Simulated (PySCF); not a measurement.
Electron correlation in Bh⁸⁶⁺ (bohrium, charge +86)

Starting occupation: [Ar] 3d3, 3d3/2 with m_j = -1/2, +1/2, +3/2. All numbers are calculated (PySCF 2.14, X2C-1e with screened-nucleus spin-orbit coupling, Gaussian nucleus, in an even-tempered Gaussian basis (14 s from 38 bohr⁻², ratio 2.8; 13 p from 50 bohr⁻², ratio 2.8; 8 d from 50 bohr⁻², ratio 2.8; 3 f from 160 bohr⁻², ratio 3)). Frozen: [Ne]; 11 electrons correlated; the 58 highest virtual spinors left out.

MP2 pair energies summed by pair of shells (mhartree):

```tsv
pair	energy	share (%)
3p3/2-3p3/2	-183.30	35.6
3d3/2-3p3/2	-97.80	19.0
3p1/2-3p3/2	-56.56	11.0
3d3/2-3d3/2	-42.26	8.2
3p3/2-3s1/2	-35.17	6.8
3d3/2-3p1/2	-33.48	6.5
3d3/2-3s1/2	-25.55	5.0
3p1/2-3s1/2	-18.01	3.5
3s1/2-3s1/2	-11.57	2.2
3p1/2-3p1/2	-10.66	2.1
```

Total MP2 correlation energy: -514.36 mhartree.

At this charge the one-electron X2C treatment keeps the bare 1/r₁₂, with no two-electron picture change or Breit term. The effect here is smaller than on the frozen 1s shell.

Run time: the PySCF run behind this needed 1.6 s (wall time) on one thread of Arm Neoverse N1. The host was shared with other jobs, which can slow a run. Work shared with other runs, such as the integrals, isn't counted.
